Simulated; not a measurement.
Results of a calculation; reference values are marked as such.
Question: Ac LIX, configuration [Ar] 3d10 4s2 4p1. Code: a radial shooting solver on a logarithmic mesh with Libxc functionals. Model: scalar-relativistic Kohn-Sham, BLYP, spin-polarised, spherical densities, finite nucleus; open shells are filled with parallel spins first (spin-orbit coupling, left out, can overturn this in heavy ions); Fermi nuclear charge, rms radius 5.6697 fm. Some entries of the table are withheld. Estimate them.

| orbital | occ. | eigenvalue (Ry) | <r^2> (bohr^2) |
|---|---|---|---|
| 1s up | 1 | -8117.171 | 0.0002872 |
| 1s down | 1 | -8117.063 | 0.0002872 |
| 2s up | 1 | -1700.748 | 0.004293 |
| 2s down | 1 | -1700.690 | 0.004293 |
| 2p up | 3 | -1469.350 | 0.003769 |
| 2p down | 3 | -1469.262 | 0.003769 |
| 3s up | 1 | -598.2423 | 0.02663 |
| 3s down | 1 | -598.1395 | 0.02662 |
| 3p up | 3 | -532.7053 | 0.02785 |
| 3p down | 3 | -532.5881 | 0.02783 |
| 3d up | 5 | -475.4564 | 0.02277 |
| 3d down | 5 | -475.3507 | 0.02276 |
| 4s up | 1 | -294.7773 | 0.1019 |
| 4s down | 1 | -294.1693 | 0.1018 |
| 4p up | 1 | -269.9774 | (1) |
| 4p down | 0 | -269.3562 | (2) |
| 4d up | 0 | -247.2293 | 0.1078 |
| 4d down | 0 | -246.6439 | 0.1077 |
| 5s up | 0 | -175.6275 | (3) |
| 5s down | 0 | -175.3992 | (4) |

Answer: 
(1) 4p up <r^2> (bohr^2): 0.1103
(2) 4p down <r^2> (bohr^2): 0.1103
(3) 5s up <r^2> (bohr^2): 0.2844
(4) 5s down <r^2> (bohr^2): 0.2861

Timing: the run behind this needed 0.17 s on one thread (processor not recorded).
